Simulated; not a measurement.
The same path of ClGeH3 + H3P (9 atoms, charge 0, multiplicity 1) was run twice with different band settings. Lost on the way: Ge1–H2, P6–H9. Made: Ge1–P6, H2–H9.

All numbers below come from RKS PBE0-D4/def2-SVP.

Relaxed end points:

```xyz
9
Properties=species:S:1:pos:R:3
Ge -0.256 0.358 -0.184
H -0.410 0.305 1.341
H 1.192 0.100 -0.620
H -0.792 1.676 -0.760
Cl -1.476 -1.231 -1.013
P 1.407 -3.189 1.410
H 0.245 -2.971 0.607
H 2.250 -2.440 0.530
H 1.142 -2.058 2.243
```

```xyz
9
Properties=species:S:1:pos:R:3
Ge 0.058 -0.675 -0.338
H 0.677 0.841 2.680
H 1.169 0.381 -0.450
H -1.196 -0.103 0.341
Cl -0.519 -1.189 -2.370
P 0.824 -2.535 0.808
H -0.269 -3.345 0.370
H 1.672 -2.941 -0.267
H 0.888 0.116 2.781
```

Common settings: movable images 9; climbing image yes; optimiser quadratic models (default); start path through a guess of the saddle point; force threshold 0.05 eV/Å; end points relaxed.

| run | spring | iteration limit |
| --- | --- | --- |
| 1 | 5.0 eV/Å² | 29 |
| 2 | 2.0 to 10.0 eV/Å², energy-weighted | 20 |

Q: What does each run give, and how far can it be trusted?

A: Run 1: converged after 29 iterations, highest image 2.739 eV above the first end. Neighbouring images differ by up to 2.2 eV, so the band resolves the path poorly. A vibrational analysis at the climbing image gives one clearly imaginary mode, 1398i cm⁻¹: a first-order saddle point.
Run 2: converged after 20 iterations, highest image 2.739 eV above the first end. Another band between the same ends (9 images) ends at a top of the same energy, where a vibrational analysis finds 1 clearly imaginary mode.
The orbitals stay closed-shell, which can raise the energy where a bond breaks towards radicals; this wasn't checked here.

Wall time of the runs: PBE0-D4/def2-SVP relaxation (2 runs, 9 atoms), 35 to 58 s each; PBE0-D4/def2-SVP vibrational analysis, 2.6 min; PBE0-D4/def2-SVP path search (2 runs, 9 atoms), 13 to 20 min each. They ran on 2 threads of Intel Xeon Platinum 8175M (Skylake/Cascade Lake). Launch command: `dft run input.yaml --threads 2 --pin off --max-ram 3072MiB --backend cpu --events-out ev --progress --plain --runs-dir out`. The times give a sense of scale, and aren't a controlled comparison. The hosts were shared with other jobs. The program was a development build.
